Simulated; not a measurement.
Reactions of `COB(Br)OC`.

Calculated with an electronic-structure code (gas phase, PBE0-D4/def2-TZVP geometries, no zero-point term in ΔE). CBS: MP2 limit from def2 TZ/QZ plus the TZ coupled-cluster correction, frozen cores. This one scheme is used for every species. DFT in def2-TZVPP. def2 core potentials past Kr. For Br, In, Zr outer-core shells are correlated without core-valence functions, which leaves a few kJ/mol of doubt a bond. Scalar relativity is left out up to krypton. Each species was taken in one conformer, which may not be the lowest.

```json
{"reaction": "`COB(Br)OC` + `C[CH](C)[InH2]` → `COB(Br)C(C)C` + `C[O][InH2]`", "CCSD(T)/CBS(def2) (kcal/mol)": "?"}
{"reaction": "`COB(Br)OC` + `CCC(=O)O` → `CCC(=O)OC` + `COB(O)Br`", "CCSD(T)/CBS(def2) (kcal/mol)": "?"}
{"reaction": "`COB(Br)OC` + `NC(O)O` → `CNC(O)O` + `COB(O)Br`", "CCSD(T)/CBS(def2) (kcal/mol)": "-3.8"}
{"reaction": "`COB(Br)OC` + `CC[SiH2]O` → `COB(C)Br` + `COC[SiH2]O`", "CCSD(T)/CBS(def2) (kcal/mol)": "38.9"}
{"reaction": "`COB(Br)OC` + H₂O → `COB(O)Br` + CH₃OH", "CCSD(T)/CBS(def2) (kcal/mol)": "?"}
{"reaction": "`COB(Br)OC` + H₂ → `COBBr` + CH₃OH", "CCSD(T)/CBS(def2) (kcal/mol)": "26.1"}
{"reaction": "`COB(Br)OC` + CH₃OH → `COB(OC)OC` + HBr", "CCSD(T)/CBS(def2) (kcal/mol)": "-10.8"}
{"reaction": "`COB(Br)OC` + `O[SiH](F)F` → `COB(F)Br` + `CO[SiH](O)F`", "CCSD(T)/CBS(def2) (kcal/mol)": "9.0"}
{"reaction": "`COB(Br)OC` + `[F][Zr]([SH])([Cl])[Cl]` → `COB(S)OC` + `[F][Zr]([Cl])([Cl])[Br]`", "CCSD(T)/CBS(def2) (kcal/mol)": "-12.2"}
```

**Question.** Fill in the missing values. (Best estimate.)

**Answer.** The program gave: `COB(Br)OC` + `C[CH](C)[InH2]` → `COB(Br)C(C)C` + `C[O][InH2]`: +13.3 kcal/mol; `COB(Br)OC` + `CCC(=O)O` → `CCC(=O)OC` + `COB(O)Br`: -2.3 kcal/mol; `COB(Br)OC` + H₂O → `COB(O)Br` + CH₃OH: +2.0 kcal/mol.

Largest T1 diagnostic: 0.017, for `C[O][InH2]`.

Wall-clock times of runs on species here (2 to 17 atoms): PBE0-D4/def2-TZVPP single point (24 runs), 0.05 to 7.5 s each on 2 to 4 threads, plus one NVIDIA H100 GPU for 4 of the runs; PBE0-D4/def2-TZVP vibrational analysis (21 runs), 0.15 s to 10 min each on 2 to 4 threads, plus one NVIDIA H100 GPU for 3 of the runs. They ran on various AMD EPYC, Arm Neoverse and Intel Xeon processors (where recorded). Some hosts and some GPUs were shared, and the program was a development build.
